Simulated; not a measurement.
Tb50+, configuration [He] 2s2 2p5.5 3s2 3p3 4f0.5 (fractional occupations, a model configuration).

Calculated with a radial shooting solver on a logarithmic mesh with Libxc functionals: Dirac Kohn-Sham, BP86, spin-unpolarised, spherical densities, finite nucleus; open shells are shared between the two j in proportion to 2j + 1; Fermi nuclear charge, rms radius 5.06 fm.

Energy parts (Ry):
| part | energy |
|---|---|
| total | -18107.5248 |
| kinetic | 20174.3565 |
| electron-nucleus | -39970.8091 |
| Hartree | 1957.3660 |
| exchange-correlation | -268.4382 |

Orbitals (lengths in bohr, moments of r in powers of bohr; <r^-3> diverges for s and p1/2):
| orbital | occ. | eigenvalue (Ry) | <r^2> | <r> | <r^-3> | small-component weight |
|---|---|---|---|---|---|---|
| 1s1/2 | 2 | -4078.819 | 0.0006308 | 0.02149 | - | 5.88e-02 |
| 2s1/2 | 2 | -886.2873 | 0.009513 | 0.08958 | - | 1.34e-02 |
| 2p1/2 | 1.83333 | -859.2404 | 0.006862 | 0.07462 | - | 1.34e-02 |
| 2p3/2 | 3.66667 | -802.4968 | 0.008007 | 0.08127 | 10810 | 1.24e-02 |
| 3s1/2 | 2 | -351.5872 | 0.05394 | 0.2174 | - | 5.17e-03 |
| 3p1/2 | 1 | -341.5437 | 0.04865 | 0.2049 | - | 5.11e-03 |
| 3p3/2 | 2 | -326.8410 | 0.05333 | 0.2148 | 2918 | 4.87e-03 |
| 4f5/2 | 0.214286 | -163.9847 | 0.1282 | 0.3389 | 58.40 | 2.34e-03 |
| 4f7/2 | 0.285714 | -163.4137 | 0.1296 | 0.3408 | 56.68 | 2.33e-03 |

The highest occupied level is 4f7/2 at -2223.4 eV. The electron density at the nucleus is 6.887e+05 e/bohr^3.

The calculation behind this took 0.05 s of wall time on one thread (processor not recorded).
